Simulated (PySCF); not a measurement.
Spectrum to structure. The calculation used TDDFT PBE0/def2-SVPD, vertical, gas phase, core orbitals frozen in the response (PySCF). Geometries: GFN2-xTB, one conformer each.

```csv
state,E (eV),f,"main configurations (H = HOMO, L = LUMO)"
S1,5.96,0.0007,H-1→L (95%)
S2,6.38,0.344,H→L (86%)
S3,6.71,0.0016,"H-4→L (52%), H-1→L+1 (31%)"
S4,6.83,0.045,H-2→L (95%)
S5,6.94,0.0057,H→L+2 (82%)
S6,7.04,0.0021,H→L+3 (76%)
```

Question: Which structure fits? All have the formula C5H12Si2.
A. `C=C[Si@@H]1C[SiH2][C@@H]1C`
B. `C=C(C)/C([SiH3])=C/[SiH3]`
C. `CC(=C)[SiH]1C[SiH2]C1`
D. `C#C[C@@H]([SiH3])[C@H](C)[SiH3]`

Answer: C. Its S1 lies at 5.96 eV; the nearest of the others has S1 at 6.37 eV. S1 is HOMO-1→LUMO (95%). Löwdin shares by element: HOMO carbon 68% or more, silicon 6% or more (atoms not listed hold the other 26%); LUMO carbon 44% or more, silicon 20% (atoms not listed hold the other 35%). At the same level the other candidates give, for their lowest levels:
- `C=C(C)/C([SiH3])=C/[SiH3]`: 5.03 eV (f 0.139); 5.67 eV (f 0.006); 6.09 eV (f 0.180); 6.34 eV (f 0.020); 6.67 eV (f 0.156); T1 3.50 eV; HOMO -7.07, LUMO -1.15 eV
- `C#C[C@@H]([SiH3])[C@H](C)[SiH3]`: 6.37 eV (f 0.002); 6.58 eV (f 0.039); 6.63 eV (f 0.009); 6.75 eV (f 0.002); 7.08 eV (f 0.076); T1 5.28 eV; HOMO -7.30, LUMO 0.29 eV
- `C=C[Si@@H]1C[SiH2][C@@H]1C`: 5.41 eV (f 0.027); 5.95 eV (f 0.100); 6.05 eV (f 0.020); 6.46 eV (f 0.010); 6.54 eV (f 0.002); T1 4.11 eV; HOMO -7.32, LUMO -0.79 eV

Shape of the structure used: `[CH2:1]=[C:2]([CH3:3])[SiH:4]1[CH2:5][SiH2:6][CH2:7]1`: C1–C2–Si4–C5 135°.
Triplets come from the Tamm–Dancoff approximation.

Time and hardware: 4 timed runs behind this (TDDFT PBE0/def2-SVPD; inputs of 19 atoms) took 49 s to 2.5 min of wall time each, on one thread of various Arm Neoverse and Intel Xeon processors (where recorded). Some hosts were shared with other jobs.
